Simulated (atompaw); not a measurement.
# Pseudopotential generation for nobelium (No): PAW (atompaw), LDA (PW92), scalar-relativistic.

```
Element                 : No
Generator               : atompaw 4.2.0.5
Type                    : PAW
Functional              : LDA (PW92)
Relativity              : scalar-relativistic
Frozen core             : [Xe] 4f14 5d10 5f13
Valence charge          : 11
Reference configuration : 6s2 6p6 6d1 7s2 7p0
Partial waves           : 6s (bound): rc 1.35 bohr; 7s (bound): rc 2.00 bohr; 6p (bound): rc 2.70 bohr; 7p (bound, empty): rc 3.00 bohr; 6d (bound): rc 3.00 bohr; 6d channel at 1.2 Ry: rc 3.00 bohr
Local potential         : bessel scheme, radius 2.00 bohr
Core correction         : smooth core density matched at 2.65 bohr
Augmentation charge     : besselshape compensation charge, radius 2.15 bohr; PAW radius 3.00 bohr; waves and projectors: modrrkj vanderbiltortho
```

All-electron outer shells of the reference configuration (LDA (PW92), scalar-relativistic, ld1.x):

```csv
shell,level (eV),outermost node (bohr),outermost maximum (bohr)
5d,-152.63,0.36,0.65
6s,-68.95,0.64,1.09
6p,-29.44,0.73,1.33
5f,-11.13,0.36,0.78
7s,-5.26,1.43,2.93
6d,-1.57,0.87,2.14
7p,-1.16,1.89,4.60
```

Q: Estimate the cutoffs (Ry, on a coarse ladder) from which the occupation-weighted sum of valence levels, in a spherical-Bessel basis at the reference potential, stays within 10 and 1 mRy of its value at 400 Ry.

A: 30 Ry and 55 Ry.

Q: What does a ghost test show?

A: No extra level below or beside the all-electron valence levels (s, p, d, f tested).

Q: Is the overlap operator S = 1 + Σ q|β⟩⟨β| positive definite (Bessel basis up to 400 Ry)?

A: Yes: its lowest eigenvalue is 0.40 (s channel).

Q: Which valence shell sets the plane-wave cutoff?

A: 6s: its level needs 50 Ry to come within 1 mRy, against 12 Ry for 7s.

Timing: the atompaw run behind this took 11 s of wall time on one thread (processor not recorded).
